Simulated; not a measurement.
The astatine ion At4+, configuration [Hg] 7p1 (not the ground configuration). All-electron calculation, Dirac Kohn-Sham, PBE, spin-unpolarised, spherical densities, point nucleus; open shells are shared between the two j in proportion to 2j + 1. Program: a radial shooting solver on a logarithmic mesh with Libxc functionals.

X-ray form factor f0, the Fourier transform of the density (f0(0) = 81):

sin(theta)/lambda (1/angstrom),f0 (electrons)
0.05,80.063
0.1,77.750
0.15,74.808
0.2,71.500
0.25,67.885
0.3,64.141
0.4,57.047
0.5,50.979
0.6,45.905
0.8,37.970
1,31.878
1.25,25.830
1.5,21.272
2,15.939

Cost: the calculation behind this took 0.28 s on one thread (processor not recorded).
